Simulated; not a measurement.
Al(CH2SiH3)3 (C3H15AlSi3). Charge 0, multiplicity 1. Geometry PBE0-D4/def2-SVP; atoms count from 1.

```xyz
22

Al    0.318   -0.008   -0.152
C    -0.567   -0.825   -1.692
Si   -2.412   -1.065   -1.467
H    -0.428   -0.171   -2.573
H    -0.112   -1.803   -1.925
H    -2.690   -1.930   -0.274
H    -3.078    0.256   -1.225
H    -3.070   -1.699   -2.653
C     0.078    1.903    0.188
Si    1.359    2.994   -0.633
H    -0.917    2.217   -0.174
H     0.117    2.092    1.276
H     2.735    2.633   -0.160
H     1.337    2.798   -2.119
H     1.154    4.453   -0.363
C     1.397   -1.086    1.071
Si    0.401   -1.934    2.415
H     1.936   -1.870    0.509
H     2.150   -0.443    1.560
H    -0.379   -0.923    3.201
H    -0.584   -2.887    1.812
H     1.254   -2.700    3.379
```

Q: Estimate the Mulliken populations from the PBE0/def2-TZVP orbitals of the program.

A: 
```
atom  charge (e)
 Al1        0.50
  C2       -0.49
 Si3        0.11
  H4        0.15
  H5        0.15
  H6       -0.02
  H7       -0.03
  H8       -0.03
  C9       -0.49
Si10        0.11
 H11        0.15
 H12        0.15
 H13       -0.03
 H14       -0.03
 H15       -0.03
 C16       -0.49
Si17        0.11
 H18        0.14
 H19        0.15
 H20       -0.03
 H21       -0.02
 H22       -0.03
```
Mulliken values and Mayer orders depend strongly on the basis.

Q: And the Mayer bond orders between bonded heavy atoms (over 0.3)?

A: Al1–C2 0.96 (1.96 Å); Al1–C9 0.95 (1.96 Å); Al1–C16 0.96 (1.95 Å); C2–Si3 1.03 (1.87 Å); C9–Si10 1.03 (1.87 Å); C16–Si17 1.03 (1.87 Å).
